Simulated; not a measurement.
Values are calculated unless marked as measured or tabulated.
Question: All-electron atom: Ds I in [Rn] 5f14 6d8 7s1 7p1 (a chosen configuration; the ground configuration is not known). Code: a radial shooting solver on a logarithmic mesh with Libxc functionals. Model: Dirac Kohn-Sham, LDA (Slater exchange, Perdew-Wang correlation), spin-unpolarised, spherical densities, finite nucleus; open shells fill j = l - 1/2 first; Fermi nuclear charge, rms radius 6.05 fm (estimated from 0.836 A^(1/3) + 0.57 fm). Some entries of the table are withheld. Estimate them.

orbital  occ.  eigenvalue (eV)  r(max) (bohr)
1s1/2       2        -182064.8       0.005550
2s1/2       2        -36657.08        0.03591
2p1/2       2        -35709.93        0.02369
2p3/2       4        -25936.29        0.03534
3s1/2       2        -9763.804         0.1031
3p1/2       2        -9296.870        0.09386
3p3/2       4        -6944.602         0.1165
3d3/2       4        -6203.670        0.08816
3d5/2       6        -5791.921        0.09375
4s1/2       2        -2752.702         0.2283
4p1/2       2              (1)         0.2225
4p3/2       4              (2)         0.2642
4d3/2       4        -1501.762         0.2502
4d5/2       6        -1392.171         0.2610
4f5/2       6        -921.4882         0.2137
4f7/2       8        -889.4925         0.2183
5s1/2       2        -696.7582         0.4559
5p1/2       2        -595.7388         0.4604
5p3/2       4        -407.4787         0.5397
5d3/2       4        -259.7088         0.5597
5d5/2       6        -232.7893         0.5826
6s1/2       2        -119.8959         0.9141
6p1/2       2         -84.7070         0.9635
5f5/2       6              (3)         0.6351
5f7/2       8              (4)         0.6482
6p3/2       4         -47.8775          1.163
7s1/2       1          -9.5367          2.196
6d3/2       4          -9.4356          1.433
6d5/2       4          -6.8707          1.528
7p1/2       1          -3.4216          2.691
7p3/2       0          -1.2964          3.740

Answer: 
(1) 4p1/2 eigenvalue (eV): -2524.767
(2) 4p3/2 eigenvalue (eV): -1859.637
(3) 5f5/2 eigenvalue (eV): -60.4835
(4) 5f7/2 eigenvalue (eV): -55.1121

The calculation behind this took 0.31 s (wall time) on one thread (processor not recorded).
